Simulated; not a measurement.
**Nudged elastic band run: ClGaH4**

Input:

```yaml
crystal:
  periodic: [false, false, false]
  atoms:
    - { symbol: Ga, position_ang: [-0.001243, 0.142889, -0.029661] }
    - { symbol: H, position_ang: [-0.01154, 0.768497, 1.409036] }
    - { symbol: H, position_ang: [1.353735, 0.013907, -0.795927] }
    - { symbol: H, position_ang: [-1.355863, -0.076373, -0.775806] }
    - { symbol: Cl, position_ang: [0.090352, -2.366244, 1.057534] }
    - { symbol: H, position_ang: [0.074159, -1.875877, 2.243823] }
basis:
  gaussian: { orbitals: def2-TZVP }
hamiltonian:
  xc: r2scan
  dispersion: d4
neb:
  order_check: false
  images: 5
  f_tol: 0.05
  max_iterations: 60
  final_atoms:
    - { symbol: Ga, position_ang: [0.02301424, -0.65142266, -0.30482648] }
    - { symbol: H, position_ang: [0.00076653, 0.39217382, 2.03469716] }
    - { symbol: H, position_ang: [1.40316265, 0.02078296, -0.51899637] }
    - { symbol: H, position_ang: [-1.40149623, -0.07296745, -0.50143979] }
    - { symbol: Cl, position_ang: [0.09620983, -2.74547313, 0.19563745] }
    - { symbol: H, position_ang: [0.02794298, -0.33629454, 2.20392703] }
  initial_path:
    images:
      - { positions_ang: [[-0.001243, 0.142889, -0.029661], [-0.01154, 0.768497, 1.409036], [1.353735, 0.013907, -0.795927], [-1.355863, -0.076373, -0.775806], [0.090352, -2.366244, 1.057534], [0.074159, -1.875877, 2.243823]] }
      - { positions_ang: [[-0.00232821, 0.08560163, -0.0296817], [-0.00917401, 0.53717726, 1.56851888], [1.3541685, -0.01090582, -0.80201889], [-1.35860168, -0.07826748, -0.78819075], [0.10050652, -2.37398823, 1.00495075], [0.06502888, -1.55281836, 2.15542071]] }
      - { positions_ang: [[-0.00341342, 0.02831427, -0.0297024], [-0.00680801, 0.30585752, 1.72800176], [1.35460199, -0.03571865, -0.80811079], [-1.36134036, -0.08016195, -0.8005755], [0.11066104, -2.38173247, 0.95236751], [0.05589876, -1.22975972, 2.06701842]] }
      - { positions_ang: [[-0.00449863, -0.0289731, -0.0297231], [-0.00444202, 0.07453778, 1.88748464], [1.35503549, -0.06053147, -0.81420268], [-1.36407903, -0.08205643, -0.81296025], [0.12081556, -2.3894767, 0.89978426], [0.04676863, -0.90670108, 1.97861613]] }
      - { positions_ang: [[0.00467233, -0.23645628, -0.12142422], [-0.00270584, 0.18041646, 1.93655548], [1.37107787, -0.03342666, -0.71580058], [-1.37655143, -0.07902677, -0.7091201], [0.11261365, -2.50814218, 0.66506866], [0.04049342, -0.71656557, 2.05371976]] }
      - { positions_ang: [[0.01384328, -0.44393947, -0.21312535], [-0.00096965, 0.28629514, 1.98562632], [1.38712026, -0.00632185, -0.61739847], [-1.38902383, -0.07599711, -0.60527994], [0.10441174, -2.62680765, 0.43035305], [0.0342182, -0.52643006, 2.12882339]] }
      - { positions_ang: [[0.02301424, -0.65142266, -0.30482648], [0.00076653, 0.39217382, 2.03469716], [1.40316265, 0.02078296, -0.51899637], [-1.40149623, -0.07296745, -0.50143979], [0.09620983, -2.74547313, 0.19563745], [0.02794298, -0.33629454, 2.20392703]] }
```

Launched with:

```bash
$ dft run input.yaml --threads 4 --pin off --max-ram 5120MiB --backend cpu --events-out ev --progress --plain --runs-dir out
```

Output, in part (warnings, iteration lines, the closing report on the highest movable image, with atoms numbered from 0):

```
NEB end point (image 0): max|allowed force component| = 7.390e-3 eV/Å (the criterion of neb.relax_end_points is 1.000e-2)
NEB end point (image 6): max|allowed force component| = 7.418e-3 eV/Å (the criterion of neb.relax_end_points is 1.000e-2)
NEB iter   1: max|band force component| = 2.778e0 eV/Å  barrier→ = 0.8839 eV  barrier← = 1.9256 eV  Δτ_max = 0.2000 Å  (186 SCF iters)
NEB iter   2: max|band force component| = 1.413e0 eV/Å  barrier→ = 0.2500 eV  barrier← = 1.2917 eV  Δτ_max = 0.1336 Å  (163 SCF iters)
NEB iter   3: max|band force component| = 2.967e0 eV/Å  barrier→ = 0.2835 eV  barrier← = 1.3252 eV  Δτ_max = 0.0648 Å  (147 SCF iters)
NEB iter   4: max|band force component| = 3.917e-1 eV/Å  barrier→ = 0.1018 eV  barrier← = 1.1435 eV  CI = image 2  Δτ_max = 0.1308 Å  (149 SCF iters)
NEB iter   5: max|band force component| = 4.072e-1 eV/Å  barrier→ = 0.1301 eV  barrier← = 1.1718 eV  CI = image 2  Δτ_max = 0.0657 Å  (148 SCF iters)
NEB iter   6: max|band force component| = 2.016e-1 eV/Å  barrier→ = 0.1424 eV  barrier← = 1.1841 eV  CI = image 2  Δτ_max = 0.0310 Å  (148 SCF iters)
NEB iter   7: max|band force component| = 1.363e-1 eV/Å  barrier→ = 0.1423 eV  barrier← = 1.1840 eV  CI = image 2  Δτ_max = 0.0143 Å  (143 SCF iters)
NEB iter   8: max|band force component| = 4.804e-2 eV/Å  barrier→ = 0.1422 eV  barrier← = 1.1839 eV  CI = image 2  Δτ_max = 0.0000 Å  (273 SCF iters)
Total energy: -64964.33298450 eV, -2387.3952027738 hartree
Atom 0 at     0.006022    -0.102404    -0.030142 Å, force     0.002960    -0.032975     0.047515 eV/Å
Atom 1 at     0.007755     0.165362     1.607790 Å, force    -0.001326     0.024212    -0.006008 eV/Å
Atom 2 at     1.410658     0.048512    -0.656261 Å, force     0.005871    -0.001574    -0.010170 eV/Å
Atom 3 at    -1.412876    -0.044130    -0.639231 Å, force    -0.006554    -0.002151    -0.009361 eV/Å
Atom 4 at     0.089381    -2.403133     1.142847 Å, force    -0.001615     0.044593    -0.016296 eV/Å
Atom 5 at     0.048661    -1.057408     1.683996 Å, force     0.000664    -0.032105    -0.005680 eV/Å
Dipole moment:    -0.008055     0.235224    -0.021819 e Å
```

It converged. A vibrational analysis at the climbing image gives one clearly imaginary mode, 516i cm⁻¹: a first-order saddle point. The orbitals stay closed-shell, which can raise the energy where a bond breaks towards radicals; this wasn't checked here.

Final band (atoms are numbered from 1 in the order of the input):

```
image  path coordinate (Å)  energy (kJ/mol)  Ga1–H2 (Å)  Cl5–H6 (Å)  Ga1–Cl5 (Å)
    0                 0.00              0.0        1.57        1.28         2.74
    1                 0.62              4.8        1.58        1.30         2.75
    2                 1.24             13.7        1.66        1.45         2.58
    3                 1.65            -22.0        1.83        1.82         2.38
    4                 2.07            -77.2        2.08        2.22         2.22
    5                 2.48            -97.4        2.33        2.67         2.17
    6                 2.90           -100.5        2.56        3.14         2.15
```

Time of the run: 30 s on 4 threads of Intel(R) Xeon(R) 6975P-C (Granite Rapids), with other jobs on the host, peak memory 0.21 GiB.
